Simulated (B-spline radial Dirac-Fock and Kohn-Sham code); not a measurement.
The computed values come from a radial atomic solver: Dirac-Fock ΔSCF + Breit + QED. Free atoms and ions in their tabulated ground configurations, energies from the vacuum level.

Problem. Order these levels by binding energy, lowest first.
A. Es³⁺ 4p3/2
B. Sg³⁺ 4p3/2
C. Ni⁷⁺ 2p3/2
D. Re⁺ 3d5/2
E. Lr⁺ 4d5/2
F. Ta³⁺ 3p3/2

Solution. C (1038.2 eV), E (1130.8 eV), A (1377.6 eV), B (1724.7 eV), D (1901.9 eV), F (2235.3 eV).
